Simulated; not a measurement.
System: CdCl2, charge 1, doublet. CdCl2+ (parent SMILES [Cl][Cd][Cl], doublet).
B3LYP-D3(BJ)/def2-TZVP minimum from the program:
```xyz
3

Cd     0.0000     0.0000     0.0000
Cl     0.0000     0.0000     2.3167
Cl     0.0000     0.0000    -2.3167
```
Charge +1, spin multiplicity 2.

Total energies in def2-SVP, 25 correlated electrons, 14 frozen orbitals. Open shells are spin-unrestricted; no spin-orbit coupling. Correlated methods leave the cores frozen (noble-gas shells, and filled d and f shells in the p block). Past Kr the def2 sets carry scalar-relativistic core potentials. The spin of CdCl2+ (parent SMILES [Cl][Cd][Cl], doublet) was assumed, and all rows start from the lowest Hartree–Fock solution found for it. That is a poor reference here: the largest single-excitation amplitude is 0.19 in CCSD and 0.70 in the CCSDT(Q) run, and CCSD(T) from a higher Hartree–Fock solution (a saddle) ends lower, at -1085.8074 Eh. The differences below therefore partly reflect the choice of reference, and CCSDT(Q) is itself uncertain here.

```csv
method,program,energy (Eh),minus CCSDT(Q) (mEh)
HF,unnamed code,-1085.26715,545.90
MP2,unnamed code,-1085.77360,39.45
CCSD,unnamed code,-1085.79388,19.17
CCSD(T),unnamed code,-1085.80514,7.91
CCSDT(Q),unnamed code,-1085.81305,0.00
```

Rough core times of the program's runs on a shared machine: CCSD(T) 2 min, CCSDT(Q) 20 min.
